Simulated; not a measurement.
At3.25+, configuration [Hg] 6p(up 1, down 0.75) (fractional occupations, a model configuration). Method: scalar-relativistic Kohn-Sham, BLYP, spin-polarised, spherical densities, point nucleus; computed with a radial shooting solver on a logarithmic mesh with Libxc functionals.

Normalised radial functions P(r) = r R(r), r in bohr:

r	6s up
0.0007938	0.0387
0.001076	0.0477
0.001446	0.0579
0.001945	0.0692
0.002615	0.0811
0.003543	0.0927
0.004764	0.1011
0.006405	0.1034
0.008612	0.0948
0.01167	0.0690
0.01569	0.0234
0.0211	-0.0412
0.02859	-0.1128
0.03844	-0.1562
0.05168	-0.1313
0.06949	-0.0145
0.09417	0.1527
0.1266	0.2218
0.1702	0.0707
0.2289	-0.2139
0.3102	-0.2969
0.417	0.0252
0.5607	0.4229
0.7538	0.3661
1.022	-0.2169
1.373	-0.7675
1.847	-0.8577
2.503	-0.5414
3.365	-0.2027
4.524	-0.0406
6.082	-0.0036

6s up: eigenvalue -49.895 eV, 5 radial nodes at r = 0.0176, 0.0714, 0.184, 0.410, 0.927 bohr, <r> = 1.84 bohr, 90 % of the charge inside 2.62 bohr.

The run behind this needed 0.41 s on one thread (processor not recorded).
